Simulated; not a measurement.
# Nudged elastic band run: CH7BFN

The input (input.yaml):

```yaml
crystal:
  periodic: [false, false, false]
  atoms:
    - { symbol: B, position_ang: [-0.061125, -0.302392, 0.426584] }
    - { symbol: C, position_ang: [0.07594, 0.366952, 1.883511] }
    - { symbol: H, position_ang: [-0.8266, 0.208692, 2.517861] }
    - { symbol: H, position_ang: [0.960047, 0.012758, 2.458308] }
    - { symbol: H, position_ang: [0.195235, 1.466015, 1.78011] }
    - { symbol: H, position_ang: [0.949381, -0.250291, -0.294615] }
    - { symbol: F, position_ang: [-1.247803, 0.028703, -0.258639] }
    - { symbol: "N", position_ang: [-0.251996, -1.954993, 0.67425] }
    - { symbol: H, position_ang: [-0.437605, -2.425771, -0.223185] }
    - { symbol: H, position_ang: [0.584529, -2.38107, 1.096765] }
    - { symbol: H, position_ang: [-1.055803, -2.134002, 1.296251] }
basis:
  gaussian: { orbitals: def2-SVP }
hamiltonian:
  xc: pbe
  dispersion: d4
neb:
  order_check: false
  images: 9
  f_tol: 0.03
  max_iterations: 60
  initial_path: linear
  final_atoms:
    - { symbol: B, position_ang: [0.26573631, -0.87657763, -0.60350071] }
    - { symbol: C, position_ang: [-0.28749471, 0.29509889, 2.74038831] }
    - { symbol: H, position_ang: [-0.99621386, 0.50065383, 3.56517423] }
    - { symbol: H, position_ang: [0.70845116, 0.70218507, 3.00053926] }
    - { symbol: H, position_ang: [-0.64722943, 0.76894388, 1.80860327] }
    - { symbol: H, position_ang: [1.42762704, -0.64018692, -0.8807113] }
    - { symbol: F, position_ang: [-0.65175669, 0.10644955, -0.72477071] }
    - { symbol: "N", position_ang: [-0.13826604, -2.143536, -0.16231554] }
    - { symbol: H, position_ang: [-1.10527938, -2.36454079, 0.08317944] }
    - { symbol: H, position_ang: [0.51420607, -2.91746469, -0.04926311] }
    - { symbol: H, position_ang: [-0.20558047, -0.79642419, 2.57987786] }
```

Command:

```bash
$ dft run input.yaml --threads 2 --pin off --max-ram 3072MiB --backend cpu --events-out ev --progress --plain --runs-dir out
```

Output, in part (warnings, iteration lines, the closing report on the highest movable image, with atoms numbered from 0):

```
NEB end point (image 0): max|allowed force component| = 8.765e-3 eV/Å (the criterion of neb.relax_end_points is 1.000e-2)
NEB end point (image 10): max|allowed force component| = 3.040e-2 eV/Å (the criterion of neb.relax_end_points is 1.000e-2)
NEB iter   1: max|band force component| = 2.186e1 eV/Å  barrier→ = 7.8125 eV  barrier← = 8.2625 eV  Δτ_max = 0.2000 Å  (299 SCF iters)
NEB iter   2: max|band force component| = 4.055e0 eV/Å  barrier→ = 2.9786 eV  barrier← = 3.4285 eV  Δτ_max = 0.2000 Å  (303 SCF iters)
NEB iter   3: max|band force component| = 5.845e0 eV/Å  barrier→ = 1.8781 eV  barrier← = 2.3280 eV  Δτ_max = 0.1019 Å  (293 SCF iters)
NEB iter   4: max|band force component| = 1.537e0 eV/Å  barrier→ = 1.6378 eV  barrier← = 2.0878 eV  Δτ_max = 0.2000 Å  (255 SCF iters)
NEB iter   5: max|band force component| = 9.207e-1 eV/Å  barrier→ = 1.9162 eV  barrier← = 2.3661 eV  Δτ_max = 0.1529 Å  (253 SCF iters)
NEB iter   6: max|band force component| = 1.091e0 eV/Å  barrier→ = 1.7090 eV  barrier← = 2.1589 eV  Δτ_max = 0.0778 Å  (262 SCF iters)
NEB iter   7: max|band force component| = 6.937e-1 eV/Å  barrier→ = 1.6259 eV  barrier← = 2.0759 eV  Δτ_max = 0.0777 Å  (253 SCF iters)
NEB iter   8: max|band force component| = 5.266e-1 eV/Å  barrier→ = 1.6031 eV  barrier← = 2.0531 eV  Δτ_max = 0.0768 Å  (257 SCF iters)
NEB iter   9: max|band force component| = 2.194e-1 eV/Å  barrier→ = 1.6008 eV  barrier← = 2.0508 eV  CI = image 4  Δτ_max = 0.0451 Å  (251 SCF iters)
NEB iter  10: max|band force component| = 1.566e-1 eV/Å  barrier→ = 1.5935 eV  barrier← = 2.0435 eV  CI = image 4  Δτ_max = 0.0774 Å  (256 SCF iters)
NEB iter  11: max|band force component| = 1.622e-1 eV/Å  barrier→ = 1.5842 eV  barrier← = 2.0342 eV  CI = image 4  Δτ_max = 0.0386 Å  (253 SCF iters)
NEB iter  12: max|band force component| = 1.574e-1 eV/Å  barrier→ = 1.5796 eV  barrier← = 2.0296 eV  CI = image 4  Δτ_max = 0.0387 Å  (256 SCF iters)
NEB iter  13: max|band force component| = 1.736e-1 eV/Å  barrier→ = 1.5760 eV  barrier← = 2.0260 eV  CI = image 4  Δτ_max = 0.0193 Å  (257 SCF iters)
NEB iter  14: max|band force component| = 8.996e-2 eV/Å  barrier→ = 1.5744 eV  barrier← = 2.0244 eV  CI = image 4  Δτ_max = 0.0387 Å  (256 SCF iters)
NEB iter  15: max|band force component| = 3.776e-2 eV/Å  barrier→ = 1.5721 eV  barrier← = 2.0221 eV  CI = image 4  Δτ_max = 0.0260 Å  (244 SCF iters)
NEB iter  16: max|band force component| = 2.889e-2 eV/Å  barrier→ = 1.5712 eV  barrier← = 2.0211 eV  CI = image 4  Δτ_max = 0.0193 Å  (247 SCF iters)
NEB iter  17: max|band force component| = 8.628e-2 eV/Å  barrier→ = 1.5706 eV  barrier← = 2.0206 eV  CI = image 4  Δτ_max = 0.0365 Å  (30 SCF iters)
NEB iter  18: max|band force component| = 3.119e-2 eV/Å  barrier→ = 1.5702 eV  barrier← = 2.0202 eV  CI = image 4  Δτ_max = 0.0301 Å  (259 SCF iters)
NEB iter  19: max|band force component| = 3.282e-2 eV/Å  barrier→ = 1.5699 eV  barrier← = 2.0199 eV  CI = image 4  Δτ_max = 0.0151 Å  (253 SCF iters)
NEB iter  20: max|band force component| = 1.192e-2 eV/Å  barrier→ = 1.5697 eV  barrier← = 2.0197 eV  CI = image 4  Δτ_max = 0.0302 Å  (463 SCF iters)
NEB iter  21: max|band force component| = 1.135e-1 eV/Å  barrier→ = 1.5701 eV  barrier← = 2.0201 eV  CI = image 4  Δτ_max = 0.0151 Å  (28 SCF iters)
NEB iter  22: max|band force component| = 1.681e-1 eV/Å  barrier→ = 1.5693 eV  barrier← = 2.0193 eV  CI = image 4  Δτ_max = 0.0302 Å  (244 SCF iters)
NEB iter  23: max|band force component| = 1.744e-1 eV/Å  barrier→ = 1.5693 eV  barrier← = 2.0193 eV  CI = image 4  Δτ_max = 0.0151 Å  (250 SCF iters)
NEB iter  24: max|band force component| = 5.292e-2 eV/Å  barrier→ = 1.5692 eV  barrier← = 2.0192 eV  CI = image 4  Δτ_max = 0.0301 Å  (239 SCF iters)
NEB iter  25: max|band force component| = 1.628e-2 eV/Å  barrier→ = 1.5692 eV  barrier← = 2.0192 eV  CI = image 4  Δτ_max = 0.0000 Å  (467 SCF iters)
Total energy: -6023.24992812 eV, -221.3503521529 hartree
Atom 0 at     0.096864    -0.402694     0.306914 Å, force     0.000145     0.001507    -0.001947 eV/Å
Atom 1 at    -0.255278     0.051034     2.075484 Å, force    -0.000232     0.001253     0.000291 eV/Å
Atom 2 at    -1.280014    -0.089168     2.480536 Å, force    -0.000032     0.000065    -0.000074 eV/Å
Atom 3 at     0.496651    -0.127416     2.871694 Å, force    -0.000093    -0.000185     0.000437 eV/Å
Atom 4 at    -0.164465     1.118561     1.796670 Å, force     0.000287    -0.000155     0.000243 eV/Å
Atom 5 at     1.250371    -0.032502     0.121754 Å, force    -0.000146     0.000075    -0.000136 eV/Å
Atom 6 at    -0.904026     0.173692    -0.443029 Å, force     0.000432    -0.000579     0.000978 eV/Å
Atom 7 at    -0.033399    -1.968006     0.420566 Å, force    -0.002274    -0.001270    -0.000998 eV/Å
Atom 8 at    -0.935413    -2.341017     0.107262 Å, force     0.000549    -0.000330    -0.000313 eV/Å
Atom 9 at     0.747077    -2.543526     0.094194 Å, force     0.000668     0.000343     0.000764 eV/Å
Atom 10 at    -0.134168    -1.204357     1.525155 Å, force     0.000698    -0.000724     0.000756 eV/Å
Dipole moment:     0.033787    -0.468157     0.228078 e Å
```

It converged. The band force fell under the threshold earlier too, but the program's further tests of the path sent the band on. Another band between the same ends (9 images) ends at a top of the same energy, where a vibrational analysis finds 1 clearly imaginary mode. The orbitals stay closed-shell, which can raise the energy where a bond breaks towards radicals; this wasn't checked here.

Final band (atoms are numbered from 1 in the order of the input):

| image | path coordinate (Å) | energy (kJ/mol) | B1–C2 (Å) | N8–H11 (Å) | C2–H11 (Å) |
| --- | --- | --- | --- | --- | --- |
| 0 | 0.00 | 0.0 | 1.61 | 1.03 | 2.81 |
| 1 | 0.70 | 2.5 | 1.61 | 1.03 | 2.69 |
| 2 | 1.40 | 5.7 | 1.61 | 1.03 | 2.62 |
| 3 | 2.10 | 39.5 | 1.64 | 1.03 | 2.02 |
| 4 | 2.81 | 151.4 | 1.86 | 1.35 | 1.38 |
| 5 | 3.37 | 56.9 | 2.29 | 1.81 | 1.13 |
| 6 | 3.93 | -15.2 | 2.71 | 2.19 | 1.10 |
| 7 | 4.50 | -36.6 | 3.07 | 2.50 | 1.10 |
| 8 | 5.06 | -41.9 | 3.39 | 2.77 | 1.11 |
| 9 | 5.63 | -43.0 | 3.52 | 2.94 | 1.11 |
| 10 | 6.19 | -43.4 | 3.59 | 3.06 | 1.11 |

Time of the run: 3.8 min on 2 threads of Intel(R) Xeon(R) Platinum 8488C (Sapphire Rapids), with other jobs on the host, peak memory 0.15 GiB.
